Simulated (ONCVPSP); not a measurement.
## Building the ONCV potential for neptunium (LDA (Perdew-Wang 92), fully relativistic).

ONCVPSP 4.0.1 input, shortened (lines: element, Z, core and valence counts, functional; n l f; lmax; l rc ep ncon nbas qcut; lloc lpopt rc5 dvloc0; l nproj debl; icmod fcfact rcfact), LDA (Perdew-Wang 92), fully relativistic:

```
  Np 93.00   13    4  -001012      upf
    1    0    2.00
    2    0    2.00
    2    1    6.00
    3    0    2.00
    3    1    6.00
    3    2   10.00
    4    0    2.00
    4    1    6.00
    4    2   10.00
    4    3   14.00
    5    0    2.00
    5    1    6.00
    5    2   10.00
    5    3    4.00
    6    0    2.00
    6    1    6.00
    6    2    1.00
    3
    0    2.30    0.00    3    6    6.10
    1    2.90    0.00    5    8    4.70
    2    3.20    0.00    4    8    5.80
    3    1.30    0.00    3    8    8.10
    4    5    0.85    0.00
    0    2    0.50
    1    3    3.00
    2    2    3.60
    3    3    2.70
    3    3.50    1.10
```

Open shells are filled in proportion to 2j + 1.

In the s channel the program set the typed energies aside and used -2.326, 0.050 Ha. In the p channel the program set the typed energies aside and used -1.288, 0.050, 3.050 Ha (j = l + 1/2; the other j can differ).

All-electron outer shells of the reference configuration (LDA (PZ), scalar-relativistic, ld1.x):

```tsv
shell	level (eV)	outermost node (bohr)	outermost maximum (bohr)
6s	-63.60	0.76	1.31
6p	-37.47	0.87	1.58
5f	-17.75	0.43	1.02
6d	-14.55	1.04	2.24
```

Calculated quality:

| Quantity | Value |
| --- | --- |
| Cutoffs needed | 161 Ha and 275 Ha (the cutoffs (Ha) at which the residual kinetic energy of the hardest occupied pseudo-wave falls to 1 and 0.1 mHa per electron) |
| Ghost test | ghosts flagged at negative energy: s at -661.8 eV, p3/2 at -233.4 eV, d5/2 at -82.5 eV, p1/2 at -172.8 eV, d3/2 at -69.0 eV; GHOST(+) flagged for s at 54.8 eV; a true bound ghost makes a file unfit for plane-wave use |
| Largest excitation error | +26 meV (all-electron minus pseudo) for 5f5 6s2 6p6 6d1, out of 4 test configurations |
| rms error of d²Exc/dni dnj | 9.31 mHa without and 6.95 mHa with the model core |

Generation and tests took about 15 s on one core of a shared server CPU.
